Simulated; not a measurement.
Tm4+, 65 electrons, occupied as [Xe] 4f11. Calculated with a radial shooting solver on a logarithmic mesh with Libxc functionals: Dirac Kohn-Sham, BLYP, spin-unpolarised, spherical densities, finite nucleus; open shells are shared between the two j in proportion to 2j + 1; Fermi nuclear charge, rms radius 5.2256 fm.

Normalised radial functions P(r) = r R(r) (large component), r in bohr:

| r | 4f5/2 |
|---|---|
| 0.0009653 | 0.0000 |
| 0.001463 | 0.0000 |
| 0.0022 | 0.0000 |
| 0.003336 | 0.0000 |
| 0.005056 | 0.0000 |
| 0.007665 | 0.0000 |
| 0.01162 | 0.0001 |
| 0.01761 | 0.0005 |
| 0.0267 | 0.0020 |
| 0.04047 | 0.0080 |
| 0.06135 | 0.0301 |
| 0.093 | 0.0994 |
| 0.1399 | 0.2714 |
| 0.212 | 0.6029 |
| 0.3214 | 1.0065 |
| 0.4872 | 1.2010 |
| 0.7385 | 1.0078 |
| 1.119 | 0.6078 |
| 1.697 | 0.2554 |
| 2.572 | 0.0652 |
| 3.9 | 0.0074 |

4f5/2: eigenvalue -57.173 eV, 0 radial nodes, <r> = 0.707 bohr, 90 % of the charge inside 1.19 bohr.

The calculation behind this took 0.16 s on one thread of AMD EPYC 7R43. The host was shared, so the time is rough.
